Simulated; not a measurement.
Geometry optimisation, RKS PBE-D4/6-31G* in the program.

Input:

```yaml
crystal:
  periodic: [false, false, false]
  atoms:
    - { symbol: Al, position_ang: [0.13782, -0.690725, -0.522189] }
    - { symbol: F, position_ang: [0.213956, 0.281122, 2.184264] }
    - { symbol: C, position_ang: [1.967411, -0.137849, -1.015074] }
    - { symbol: H, position_ang: [2.53979, -1.071365, -1.182074] }
    - { symbol: H, position_ang: [1.950864, 0.388409, -1.988681] }
    - { symbol: C, position_ang: [2.683885, 0.733836, 0.040228] }
    - { symbol: H, position_ang: [3.751215, 0.886264, -0.214482] }
    - { symbol: H, position_ang: [2.220133, 1.73488, 0.120629] }
    - { symbol: H, position_ang: [2.64614, 0.283994, 1.048506] }
    - { symbol: C, position_ang: [-1.628967, -0.064716, -1.13145] }
    - { symbol: H, position_ang: [-2.391379, -0.764392, -0.741019] }
    - { symbol: H, position_ang: [-1.848077, 0.914458, -0.662841] }
    - { symbol: C, position_ang: [-1.738877, 0.054612, -2.666938] }
    - { symbol: H, position_ang: [-2.745059, 0.390467, -2.980907] }
    - { symbol: H, position_ang: [-1.012343, 0.780217, -3.07527] }
    - { symbol: H, position_ang: [-1.553098, -0.911541, -3.171997] }
    - { symbol: Cl, position_ang: [0.089733, -2.547769, 0.689983] }
    - { symbol: H, position_ang: [0.196951, -0.633903, 2.39671] }
basis:
  gaussian: { orbitals: "6-31G*" }
hamiltonian:
  xc: pbe
  dispersion: d4
relax:
  f_tol: 0.03
  max_steps: 50
```

Run as:

```bash
$ dft run input.yaml --threads 4 --pin off --max-ram 5120MiB --backend cpu --events-out ev --progress --plain --runs-dir out
```

Q: Where does it end, and by what steps?

A: The forces met the threshold. The force dipped under the threshold on the way, but the program's further checks kept it going. After 29 steps the energy has fallen by 0.486 eV; H5 moved furthest, 1.64 Å. Joined: Al1–F2 (2.88 → 2.02 Å).

| step | energy less start (eV) | largest force component (eV/Å) | accepted |
| --- | --- | --- | --- |
| 0 | 0.0000 | 0.700 | yes |
| 2 | -0.2589 | 0.475 | yes |
| 4 | -0.4091 | 0.272 | yes |
| 6 | -0.4331 | 0.210 | yes |
| 8 | -0.4380 | 0.023 | yes |
| 10 | -0.4434 | 0.161 | yes |
| 12 | -0.4514 | 0.170 | yes |
| 14 | -0.4571 | 0.230 | yes |
| 16 | -0.4681 | 0.152 | yes |
| 18 | -0.4752 | 0.054 | yes |
| 20 | -0.4786 | 0.058 | yes |
| 22 | -0.4779 | 0.226 | no |
| 24 | -0.4823 | 0.083 | yes |
| 26 | -0.4841 | 0.037 | yes |
| 28 | -0.4794 | 0.250 | no |
| 29 | -0.4858 | 0.020 | yes |

```xyz
18
Properties=species:S:1:pos:R:3
Al 0.066 -0.097 -0.303
F -0.180 0.452 1.625
C 1.831 0.594 -0.841
H 2.064 0.167 -1.838
H 1.748 1.687 -1.012
C 2.986 0.295 0.136
H 3.955 0.672 -0.241
H 2.817 0.766 1.121
H 3.096 -0.789 0.308
C -1.683 0.140 -1.175
H -2.471 -0.299 -0.533
H -1.920 1.221 -1.250
C -1.734 -0.505 -2.578
H -2.719 -0.370 -3.062
H -0.980 -0.071 -3.260
H -1.545 -1.593 -2.531
Cl 0.224 -2.111 0.729
H -0.075 -0.533 1.833
```

Time of the run: 77 s on 4 threads of Arm Neoverse V1 (shared host), peak memory 0.21 GiB.
